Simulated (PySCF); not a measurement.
## Bh⁷⁹⁺: ionisation energy

Bh⁷⁹⁺ [Ar] 3d10 (1S) → Bh⁸⁰⁺ [Ar] 3d9 (2D), as a difference of total energies. Calculation: PySCF 2.14, in an even-tempered Gaussian basis (16 s from 29 bohr⁻², ratio 2.5; 13 p from 37 bohr⁻², ratio 2.5; 7 d from 37 bohr⁻², ratio 2.5; 4 f from 150 bohr⁻², ratio 2.7; 3 g from 220 bohr⁻², ratio 2.7); the spin-free X2C one-electron Hamiltonian (Gaussian nucleus). Correlated levels: outer shells: [Ne] frozen; virtual orbitals above 40 to 60 times the deepest correlated orbital energy dropped. The calculations carry no spin-orbit coupling.

| method | ionisation energy (eV) |
| --- | --- |
| UHF | 11098.7 |
| LDA | 11091.7 |
| PBE | 11091.1 |
| PBE0 | 11093.6 |
| r2SCAN | 11094.9 |
| B3LYP | 11093.3 |
| PBEsol | 11090.9 |
| MP2 (outer shells) | 11100.4 |
| SCS-MP2 (outer shells) | 11100.1 |

A first-order spin-orbit estimate (lowest level to lowest level, LS coupling) adds -152.5 eV.

Breit and QED terms and the two-electron picture change are absent.

For comparison: 10930 ± 140 eV (theoretical estimate listed by NIST; NIST Atomic Spectra Database, ionization energies).
